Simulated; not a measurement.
Cost and result for the atomization energy of C$_{2}$H$_{7}$GaOSi (`C[C](=O)[GaH][SiH3]`) (12 atoms, 11 bonds).

Z-matrix (Å, degrees):
```
C
C 1 1.490
H 1 1.094 2 109.1
H 1 1.092 2 111.3 3 122.0
H 1 1.094 2 109.0 3 -116.1
O 2 1.220 1 122.6 3 -122.1
Ga 2 1.994 1 138.2 3 58.1
Si 7 2.406 2 117.5 1 98.5
H 7 1.569 2 115.7 1 -95.1
H 8 1.489 7 112.6 2 125.6
H 8 1.492 7 108.9 2 -115.3
H 8 1.488 7 111.5 2 3.3
```

Charge 0, multiplicity 1. Correlated methods include outer-core shells of Ga, which these sets cover unevenly. Scalar relativity is left out up to krypton. The geometry is a stationary point of PBE0-D4/def2-TZVP. It is one conformer, not always the lowest. Program: an electronic-structure code. All runs use 4 threads of an Arm Neoverse V2 on a shared host. Times are those of one run each, without the atoms' runs, and a repeat can differ threefold. Electronic energies, without spin–orbit coupling; frozen cores. CCSD(T)/CBS adds CCSD(T) − MP2 in def2-TZVPP to the MP2 limit, and its time is that of the two runs behind it. T1 = 0.017. With those shells the extrapolation isn't a true limit.

CCSD(T)/CBS is a level of theory with its own doubt, some kJ/mol a heavy atom from the limit and from the frozen cores, so smaller differences don't rank the functionals.

| level | functions | wall time | atomization (kJ/mol) | difference from CCSD(T)/CBS | per bond |
| --- | --- | --- | --- | --- | --- |
| BLYP-D4/def2-TZVPP | 281 | 2.5 s | 4061.3 | -19.1 | -1.7 |
| revPBE-D4/def2-TZVPP | 281 | 2.6 s | 4049.6 | -30.8 | -2.8 |
| PBE-D4/def2-TZVPP (with forces) | 281 | 3.2 s | 4143.8 | 63.4 | 5.8 |
| PBE0-D4/def2-TZVPP | 281 | 4.4 s | 4070.1 | -10.3 | -0.9 |
| BHLYP-D4/def2-TZVPP | 281 | 4.8 s | 3953.3 | -127.1 | -11.6 |
| r2SCAN-D4/def2-TZVPP (with forces) | 281 | 6 s | 4098.7 | 18.3 | 1.7 |
| r2SCANh-D4/def2-TZVPP | 281 | 7 s | 4069.2 | -11.2 | -1.0 |
| PBE-QIDH/def2-TZVPP | 281 | 8.5 s | 4045.5 | -34.9 | -3.2 |
| B97M-V/def2-TZVPP | 281 | 13 s | 4098.3 | 17.9 | 1.6 |
| CCSD(T)/def2-SVP | 127 | 14 s | 3870.3 | -210.1 | -19.1 |
| MP2/def2-QZVPP | 540 | 36 s | 4081.6 | 1.2 | 0.1 |
| CCSD(T)/def2-TZVPP | 281 | 6.4 min | 3987.3 | -93.1 | -8.5 |
| CCSD(T)/CBS(def2) | – | 7 min | 4080.4 | 0.0 | 0.0 |

Leaving LDA and LC-ωPBE aside and taking each functional with its dispersion term where it has one, the values spread over 190.4 kJ/mol, from BHLYP-D4 to PBE-D4. LDA lies +538.1 kJ/mol from PBE without D4, its usual overbinding. At CCSD(T), def2-SVP lies −210.1 kJ/mol from the extrapolated value and def2-TZVPP −93.1 kJ/mol: correlation converges slowly with the basis, and small sets miss more of it in the bonded molecule than in its fragments. From BLYP to BHLYP (50 % exact exchange), in def2-TZVPP and without D4, the atomization energy moves by −88.0 kJ/mol: exact exchange takes away binding that semilocal exchange gives to molecules.
